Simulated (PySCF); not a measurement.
Start geometry of `N#C/C([SiH3])=C/[SiH3]` from GFN2-xTB (Å):
```
atom  x, y, z in Å
N1    -2.344    2.519    0.063
C2    -1.597    1.691    0.034
C3    -0.684    0.634    0.007
Si4   -1.398   -1.091    0.178
C5     0.639    0.913   -0.128
Si6    2.057   -0.313   -0.159
H7    -0.662   -1.832    1.193
H8    -1.329   -1.743   -1.130
H9    -2.827   -0.926    0.607
H10    0.916    1.966   -0.193
H11    2.423   -0.647    1.233
H12    1.657   -1.527   -0.864
H13    3.153    0.339   -0.852
```

Q: What comes out of this run: PBE0-D3(BJ)/def2-SVP geometry optimisation, gas phase in PySCF 2.14.0?

A: 
```
atom  x, y, z in Å
N1    -2.373    2.381    0.062
C2    -1.564    1.548    0.070
C3    -0.606    0.485    0.081
Si4   -1.324   -1.279    0.123
C5     0.716    0.774    0.061
Si6    2.124   -0.475    0.051
H7    -0.521   -2.099    1.077
H8    -1.253   -1.885   -1.238
H9    -2.740   -1.198    0.576
H10    0.997    1.837    0.046
H11    2.545   -0.784    1.451
H12    1.686   -1.733   -0.622
H13    3.275    0.121   -0.687
```

The energy falls by 5.8 kcal/mol over 6 energy and gradient evaluations, the largest force component goes from 0.0946 to 2.0e-04 Eh/bohr, and the atoms move by 0.101 Å rms after alignment. The bond that changes most is N1≡C2 (nitrile nitrogen to nitrile carbon), which lengthens by 0.045 Å. Bonds longer at the end by more than 0.005 Å: 10 of 12; shorter: 1. Among the angles that change most is H7–Si4–H8, from 111.9° to 109.6°. Rotational constants go from 3306, 1429, 1022 to 3265, 1395, 1001 MHz. The orientation of the end geometry is arbitrary; only internal coordinates are fixed.

The run used 127 basis functions and 45 SCF cycles in all. The run took 67 s wall on one thread of an Intel Xeon Platinum 8259CL at 2.50 GHz, shared host, and the process peaked at 0.50 GiB of memory.

PBE0-D3(BJ)/def2-SVP frequencies: not computed here.
